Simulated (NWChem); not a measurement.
Molecule: Al$_{2}$H$_{2}$F$_{4}$; SMILES of its parts [F][AlH][F].[F][AlH][F]

```xyz
8

Al     0.0000     1.2783     0.0000
Al     0.0000    -1.2783     0.0000
H      0.0000     0.0000     1.1739
F      1.4439     2.0686     0.0000
F     -1.4439     2.0686     0.0000
H      0.0000     0.0000    -1.1739
F      1.4439    -2.0686     0.0000
F     -1.4439    -2.0686     0.0000
```
Atoms are numbered in this order, from 1.

Program: NWChem. All runs use the structure optimised with B3LYP/6-31G* (spherical d). Level B3LYP/def2-SVP: energy and gradient on several grids; changes count from the extra-fine grid, which is no exact limit either.

Task: Which is the coarsest grid (coarse; medium; xfine; xcoarse; fine) from which on the energy stays within 500 μHa and each gradient component within 500 μHa/bohr of xfine?

Result: coarse.
```tsv
grid	size of the energy change (μHa)	largest change of a gradient component (μHa/bohr)
xcoarse	10000	600
coarse	< 10	200
medium	< 10	< 30
fine	< 10	< 30
xfine	< 10	< 30
```
